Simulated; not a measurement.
All-electron atom: the indium ion In3+ in [Kr] 4d9.5 5p0.5 (fractional occupations, a model configuration).

All-electron calculation, scalar-relativistic Kohn-Sham, SOGGA, spin-polarised, spherical densities, point nucleus; open shells are filled with parallel spins first (spin-orbit coupling, left out, can overturn this in heavy ions). Program: a radial shooting solver on a logarithmic mesh with Libxc functionals.

Energy parts (hartree):
| part | energy |
|---|---|
| total | -5876.22422 |
| kinetic | 6124.80698 |
| electron-nucleus | -14156.07641 |
| Hartree | 2310.54065 |
| exchange-correlation | -155.49544 |

Orbitals (lengths in bohr, moments of r in powers of bohr; <r^-3> diverges for s and p1/2):
orbital  occ.  eigenvalue (hartree)   <1/r>      <r^4>   <r^-3>
1s up       1             -1020.644   51.84  3.722e-06        -
1s down     1             -1020.643   51.84  3.722e-06        -
2s up       1             -153.8787   11.81  0.0006522        -
2s down     1             -153.8742   11.81  0.0006521        -
2p up       3             -138.2654   11.38  0.0004683     4371
2p down     3             -138.2616   11.38  0.0004683     4371
3s up       1             -30.19087   4.179    0.02957        -
3s down     1             -30.18798   4.179    0.02956        -
3p up       3             -25.07828   3.981    0.03139    800.2
3p down     3             -25.07503   3.981    0.03138    800.2
3d up       5             -17.13527   3.753    0.02902    109.9
3d down     5             -17.13081   3.753    0.02900    109.9
4s up       1              -5.61915   1.637     0.9794        -
4s down     1              -5.60266   1.638     0.9778        -
4p up       3              -4.08993   1.483      1.435    141.5
4p down     3              -4.07282   1.484      1.430    141.6
4d up       5              -1.87807   1.171      4.130    13.07
4d down   4.5              -1.85861   1.174      4.075    13.12
5s up       0              -1.27525  0.5919      42.12        -
5s down     0              -1.24459  0.5939      41.45        -
5p up     0.5              -0.95617  0.4993      81.01    16.67
5p down     0              -0.92345  0.5022      78.71    16.90
4f up       0              -0.37749  0.2965      614.6  0.07640

The highest occupied level is 5p up at -26.019 eV. The configuration is held as typed, so some empty levels lie below it. Summed over all electrons, <r^2> = 28.00 bohr^2, which gives a Langevin (diamagnetic) susceptibility term of -22.2 x 10^-6 cm^3/mol. Spin moment in Bohr magnetons: 1.

Time and hardware: the run behind this took 0.24 s (wall time) on one thread (processor not recorded).
